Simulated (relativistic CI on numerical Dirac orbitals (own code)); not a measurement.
# Bk LXXXI: computed level list

Computed by Dirac-Coulomb-Breit CI, separate exchange-only KLI orbitals for each configuration, QED by a radiative potential, unscaled Slater integrals (own radial code, finite nucleus).

CI space (outside the closed core [Ne]): 3s²3p⁵, 3s²3p⁴3d, 3s3p⁶, 3s3p⁵3d, 3s3p⁴3d², 3p⁶3d, 3s²3p³3d4p, 3s²3p⁴4s, 3s3p⁴3d4s, 3s²3p⁴4p, 3p⁶4s, 3s²3p⁴4d, 3s²3p³3d4s, 3s²3p²3d²4s, 3s3p³3d²4s, 3s²3p²3d4s², 3s²3p²3d4s4p, 3s²3p²3d4s4d. Double excitations out of closed p, d and f shells are left out; levels of such configurations are missing from the list, as are those of other unlisted configurations, and high levels can miss mixing partners.

The lowest level is 3s²3p⁵ ²P°3/2, with 100 % of that term; Hund's rules for 3s²3p⁵ give ²P° with J = 3/2, in agreement.

| No. | Configuration | Term | J | E (eV) | % | Landé g | Lifetime (s) |
| --- | --- | --- | --- | --- | --- | --- | --- |
| 1 | 3s²3p⁵ | ²P° | 3/2 | 0.00 | 100 | 1.309 |  |
| 2 | 3p⁴(1D)3d | ²D | 3/2 | 331.50 | 34 | 1.163 | 1.72e-10 |
| 3 | 3p⁴(3P)3d | ⁴D | 5/2 | 341.40 | 32 | 1.133 | 5.89e-11 |
| 4 | 3p⁴(3P)3d | ⁴P | 1/2 | 342.61 | 53 | 1.783 | 1.86e-11 |
| 5 | 3p⁴(3P)3d | ²F | 7/2 | 343.40 | 38 | 1.084 | 2.16e-02 |
| 6 | 3p⁴(1S)3d | ²D | 3/2 | 374.58 | 66 | 0.812 | 1.13e-10 |
| 7 | 3p⁴(1D)3d | ²F | 7/2 | 609.38 | 49 | 1.233 | 9.01e-09 |
| 8 | 3p⁴(3P)3d | ⁴F | 9/2 | 611.74 | 67 | 1.237 | 9.22e-09 |
| 9 | 3p⁴(3P)3d | ²P | 1/2 | 625.57 | 63 | 1.073 | 1.70e-12 |
| 10 | 3p⁴(1S)3d | ²D | 5/2 | 654.48 | 55 | 1.194 | 4.49e-11 |
| 11 | 3p⁴(3P)3d | ²P | 3/2 | 665.19 | 44 | 1.194 | 4.34e-13 |
| 12 | 3p⁴(3P)3d | ²D | 5/2 | 671.63 | 64 | 1.187 | 3.26e-13 |
| 13 | 3s²3p⁵ | ²P° | 1/2 | 1341.16 | 100 | 0.630 | 1.75e-11 |
| 14 | 3s3p⁶ | ²S | 1/2 | 1632.22 | 62 | 1.674 | 9.32e-14 |
| 15 | 3p⁴(3P)3d | ⁴D | 1/2 | 1657.95 | 71 | 0.449 | 4.34e-13 |
| 16 | 3p⁴(3P)3d | ⁴F | 3/2 | 1670.25 | 37 | 0.884 | 2.08e-11 |
| 17 | 3p⁴(3P)3d | ⁴F | 5/2 | 1679.16 | 51 | 0.963 | 1.02e-12 |
| 18 | 3p⁴(1D)3d | ²G | 7/2 | 1680.12 | 60 | 0.983 | 8.23e-11 |
| 19 | 3p⁴(3P)3d | ²D | 5/2 | 1727.68 | 42 | 1.102 | 3.07e-14 |
| 20 | 3p⁴(1D)3d | ²P | 3/2 | 1733.47 | 35 | 1.186 | 2.93e-14 |
| 21 | 3p⁴(1D)3d | ²P | 1/2 | 1751.04 | 32 | 1.702 | 1.25e-14 |
| 22 | 3p⁴(3P)3d | ⁴D | 7/2 | 1938.94 | 47 | 1.289 | 4.30e-11 |
| 23 | 3p⁴(3P)3d | ²P | 3/2 | 1952.14 | 50 | 1.289 | 2.98e-11 |
| 24 | 3p⁴(1D)3d | ²G | 9/2 | 1956.45 | 67 | 1.159 | 8.14e-11 |
| 25 | 3p⁴(3P)3d | ²F | 5/2 | 1957.76 | 46 | 1.108 | 4.45e-11 |
| 26 | 3p⁴(1D)3d | ²D | 5/2 | 1966.69 | 51 | 1.261 | 4.53e-11 |
| 27 | 3s3p⁵3d | ⁴P° | 1/2 | 1973.18 | 87 | 2.314 | 3.82e-14 |
| 28 | 3p⁴(1D)3d | ²F | 7/2 | 1977.83 | 73 | 1.131 | 7.22e-11 |
| 29 | 3s3p⁵3d | ⁴P° | 3/2 | 1989.13 | 47 | 1.371 | 3.79e-14 |
| 30 | 3s3p⁵3d | ⁴D° | 5/2 | 1997.40 | 40 | 1.193 | 3.64e-14 |

Energies count from the lowest computed level; ° marks odd parity; lifetimes are radiative, by E1, M1, E2, M2, E3 decay to levels of this space only. Percentages are summed over parent terms; the parents shown are those of the largest component, closed shells are left out there.

The mean weight of the leading LS term, summed over parents, in these 30 levels is 55 %, and that of the leading jj configuration (from the same eigenvectors) 97 %, so jj coupling describes them better and the LS labels are nominal.

At this charge energies of transitions that change n are usually good to better than 1 %, and those within a shell (Δn = 0) to a few per cent.

LS names give the leading component of a level, which can be under half, so a name can repeat, a term be missing and a line seem to break the LS rules.

Timing: the run behind this needed 2 s of wall time on one thread of Arm Neoverse N1. The host was shared with other jobs, which can slow a run.
